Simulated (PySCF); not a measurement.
A species of formula C8H10 has this rotational fingerprint, computed with B3LYP/def2-SVPD in PySCF (dipole) on a GFN2-xTB geometry, gas phase:

| Property | Result |
| --- | --- |
| Rotational constants | A = 5265, B = 1278, C = 1112 MHz |
| Dipole components | \|μa\| = 0.16 D, \|μb\| = 0.30 D, \|μc\| = 0.13 D |
| Inertial defect | -37.09 u·Å² |
| κ | -0.92 |

Task: Which structure is it? (One computed conformer of each.)
A. `[CH:1]#[C:2][C@@H:3]1[CH2:4][CH2:5][C@@H:6]2[CH2:7][C@H:8]12` with C2–C3–C4–C5 -149°, C3–C4–C5–C6 28°, C4–C5–C6–C7 48°, C5–C6–C7–C8 -97°
B. `[CH:1]#[C:2]/[CH:3]=[CH:4]/[CH2:5][CH2:6][CH:7]=[CH2:8]` with C3–C4–C5–C6 122°, C4–C5–C6–C7 -65°, C5–C6–C7–C8 -119°
C. `[CH2:1]=[CH:2][CH2:3][CH:4]1[CH:5]=[CH:6][CH:7]=[CH:8]1` with C1–C2–C3–C4 -120°, C2–C3–C4–C5 69°

Result: C. It is C=CCC1C=CC=C1, a near-prolate asymmetric top, point group C1. The candidates at the same level (rigid rotor, commonest isotopes):

| SMILES | A (MHz) | B (MHz) | C (MHz) | μa (D) | μb (D) | μc (D) | Δ (u·Å²) | point group | rotor |
| --- | --- | --- | --- | --- | --- | --- | --- | --- | --- |
| C#C[C@@H]1CC[C@@H]2C[C@@H]21 | 4108 | 1713 | 1413 | 0.95 | 0.15 | 0.23 | -60.34 | C1 | asymmetric top |
| C=CCC1C=CC=C1 | 5265 | 1278 | 1112 | 0.16 | 0.30 | 0.13 | -37.09 | C1 | near-prolate asymmetric top |
| C#C/C=C/CCC=C | 4465 | 871.7 | 776.5 | 0.76 | 0.66 | 0.10 | -42.12 | C1 | near-prolate asymmetric top |

`C#C[C@@H]1CC[C@@H]2C[C@@H]21` has B 34 % too high; `C#C/C=C/CCC=C` has B 32 % too low. No structure here is proved a minimum.

Run times: 3 timed runs behind this (TDDFT B3LYP/def2-SVPD; inputs of 18 atoms) took 31 to 52 s of wall time each, on one thread of Arm Neoverse V1 (where recorded). Some hosts were shared, so the times are rough.
